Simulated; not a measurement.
C18H12⁻, that is tetracene with one electron more. The state is a doublet with charge -1. Geometry PBE-D4/def2-SVP, that of the neutral singlet; atoms count from 1.

| atom | x (Å) | y (Å) | z (Å) |
| --- | --- | --- | --- |
| C1 | 4.218 | -2.607 | -0.270 |
| C2 | 4.535 | -1.819 | 0.883 |
| C3 | 3.632 | -0.899 | 1.372 |
| C4 | 2.356 | -0.708 | 0.741 |
| C5 | 1.418 | 0.219 | 1.216 |
| C6 | 0.162 | 0.402 | 0.588 |
| C7 | -0.791 | 1.336 | 1.061 |
| C8 | -2.033 | 1.511 | 0.434 |
| C9 | -3.004 | 2.455 | 0.908 |
| C10 | -4.218 | 2.606 | 0.271 |
| C11 | -4.535 | 1.819 | -0.883 |
| C12 | -3.631 | 0.899 | -1.372 |
| C13 | -2.356 | 0.709 | -0.741 |
| C14 | -1.417 | -0.219 | -1.216 |
| C15 | -0.162 | -0.401 | -0.589 |
| C16 | 0.791 | -1.335 | -1.062 |
| C17 | 2.033 | -1.510 | -0.434 |
| C18 | 3.004 | -2.456 | -0.908 |
| H19 | 4.951 | -3.336 | -0.646 |
| H20 | 5.509 | -1.954 | 1.379 |
| H21 | 3.873 | -0.293 | 2.259 |
| H22 | 1.662 | 0.825 | 2.103 |
| H23 | -0.547 | 1.941 | 1.949 |
| H24 | -2.758 | 3.060 | 1.795 |
| H25 | -4.952 | 3.335 | 0.647 |
| H26 | -5.509 | 1.953 | -1.378 |
| H27 | -3.873 | 0.293 | -2.259 |
| H28 | -1.662 | -0.824 | -2.104 |
| H29 | 0.547 | -1.941 | -1.949 |
| H30 | 2.758 | -3.060 | -1.795 |

Single mean-field runs in def2-TZVP are fitted with def2-universal-jkfit. The highest occupied level of the charge -1 doublet lies above zero (up to 0.13 eV). By energy differences its removal costs 1.18 eV (vertical, to the charge 0 singlet, at PBE0-D4/def2-TZVP); self-interaction error and the lack of diffuse functions both raise the level.

(1) Estimate the Mulliken populations of the heavy atoms from the PBE0/def2-TZVP orbitals of the program.

(2) Where does the spin sit?

(3) And the Mayer bond orders between bonded heavy atoms (over 0.3)?

Results:

(1) 
| atom | charge (e) | spin (α − β) |
| --- | --- | --- |
| C1 | -0.13 | 0.04 |
| C2 | -0.13 | 0.04 |
| C3 | -0.27 | 0.07 |
| C4 | 0.26 | -0.03 |
| C5 | -0.45 | 0.23 |
| C6 | 0.30 | -0.07 |
| C7 | -0.45 | 0.23 |
| C8 | 0.26 | -0.03 |
| C9 | -0.27 | 0.07 |
| C10 | -0.13 | 0.04 |
| C11 | -0.13 | 0.04 |
| C12 | -0.27 | 0.07 |
| C13 | 0.26 | -0.03 |
| C14 | -0.45 | 0.23 |
| C15 | 0.30 | -0.07 |
| C16 | -0.45 | 0.23 |
| C17 | 0.26 | -0.03 |
| C18 | -0.27 | 0.07 |
Mulliken values and Mayer orders depend strongly on the basis.

(2) Summed by element: C 1.08, H -0.08, of 1 unpaired in all. Largest on single atoms: C5 0.23, C7 0.23, C14 0.23.

(3) C1–C2 1.26 (1.43 Å); C1–C18 1.51 (1.38 Å); C2–C3 1.51 (1.38 Å); C3–C4 1.21 (1.44 Å); C4–C5 1.24 (1.40 Å); C4–C17 1.16 (1.46 Å); C5–C6 1.23 (1.42 Å); C6–C7 1.23 (1.42 Å); C6–C15 1.12 (1.46 Å); C7–C8 1.24 (1.40 Å); C8–C9 1.21 (1.44 Å); C8–C13 1.16 (1.46 Å); C9–C10 1.51 (1.38 Å); C10–C11 1.26 (1.43 Å); C11–C12 1.51 (1.38 Å); C12–C13 1.21 (1.44 Å); C13–C14 1.24 (1.40 Å); C14–C15 1.23 (1.42 Å); C15–C16 1.23 (1.42 Å); C16–C17 1.24 (1.40 Å); C17–C18 1.21 (1.44 Å).
